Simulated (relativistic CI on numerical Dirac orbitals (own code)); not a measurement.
# What each ingredient does to the levels of At28+

Base calculation: Dirac-Coulomb-Breit CI, separate exchange-only KLI orbitals for each configuration, model QED, unscaled Slater integrals.

Configurations in the expansion (outside the closed core [Ar] 3d10): 4s²4p⁶4d¹⁰4f¹¹, 4s²4p⁶4d¹⁰4f¹⁰5s, 4s²4p⁶4d¹⁰4f⁹5s², 4s²4p⁶4d⁹4f¹², 4s²4p⁶4d¹⁰4f¹⁰5p, 4s²4p⁶4d¹⁰4f⁹5s5p, 4s²4p⁶4d⁸4f¹³, 4s²4p⁶4d¹⁰4f⁹5p², 4s²4p⁶4d¹⁰4f¹⁰5d, 4s²4p⁵4d¹⁰4f¹², 4s²4p⁶4d⁹4f¹⁰5s², 4s²4p⁶4d⁹4f¹¹5s, 4s²4p⁶4d¹⁰4f¹⁰6s, 4s4p⁶4d¹⁰4f¹², 4s²4p⁴4d¹⁰4f¹³, 4s²4p⁵4d⁹4f¹³, 4p⁶4d¹⁰4f¹³, 4s4p⁶4d⁹4f¹³, 4s4p⁶4d¹⁰4f¹¹5s, 4s4p⁵4d¹⁰4f¹³. Levels of other configurations are missing.

Variants: (1) valence Slater integrals scaled by 0.9; (2) non-relativistic limit; (3) only the first 3 configurations. Shifts of the energy above 4s²4p⁶4d¹⁰4f¹¹ ⁴I°15/2, in cm⁻¹, for the lowest level and the first level of each name with at least 55 % of one term (blank where a level changes its place among those of its configuration and J or its character, or is not in the variant):

```tsv
Level	Base	Δ(1)	Δ(2)	Δ(3)
4s²4p⁶4d¹⁰4f¹¹ ⁴I°15/2	0	0	0	0
4s²4p⁶4d¹⁰4f¹¹ ²H°11/2	38128	-3095		+2547
4s²4p⁶4d¹⁰4f¹¹ ⁴I°13/2	48938	+426	-48938	-53
4s²4p⁶4d¹⁰4f¹¹ ⁴F°7/2	84842	-3790	-48756	+2677
4s²4p⁶4d¹⁰4f¹¹ ²K°15/2	97253	-4934	-39245	+247
4s²4p⁶4d¹⁰4f¹¹ ⁴G°9/2	102454	-4365		+2663
4s²4p⁶4d¹⁰4f¹¹ ²P°1/2	115793	-5573	-51411	+6441
4s²4p⁶4d¹⁰4f¹¹ ⁴D°7/2	132951	-7440		+4312
4s²4p⁶4d¹⁰4f¹¹ ²L°17/2	138095	-8949	-41366	-713
4s²4p⁶4d¹⁰4f¹¹ ²I°13/2	166312	-6583	-74510	+1447
4s²4p⁶4d¹⁰4f¹¹ ²L°15/2	186082	-8373	-89353	-559
4s²4p⁶4d¹⁰4f¹¹ ⁴D°1/2	190273	-7839	-96039	+4775
4s²4p⁶4d¹⁰4f¹¹ ²F°7/2	192744	-9399	-69651	+6002
4s²4p⁶4d¹⁰4f¹¹ ²F°5/2	240106	-14096	-117012	+5746
4s²4p⁶4d¹⁰4f¹⁰5s ⁶I17/2	933392	+3925	+689151	-668
4s²4p⁶4d¹⁰4f¹⁰5s ⁶I15/2	986574	+3620		-593
4s²4p⁶4d¹⁰4f¹⁰5s ⁶I13/2	987236	+2141	+635308	-541
```

At this charge energies of transitions that change n are usually good to better than 1 %, and those within a shell (Δn = 0) to a few per cent. Terms inside the open d or f shell come out 10 to 20 % too wide with unscaled integrals.

Ionisation energy from the two ground configurations alone: base 999.682 eV; valence Slater integrals scaled by 0.9 1000.05 eV. The NIST ASD value (theoretical) is 990 eV.

LS names give the leading component of a level, which can be under half, so a name can repeat, a term be missing and a line seem to break the LS rules.

Run times: 4 timed runs behind this took 0.46 to 16 s of wall time each, on one thread (processor not recorded).
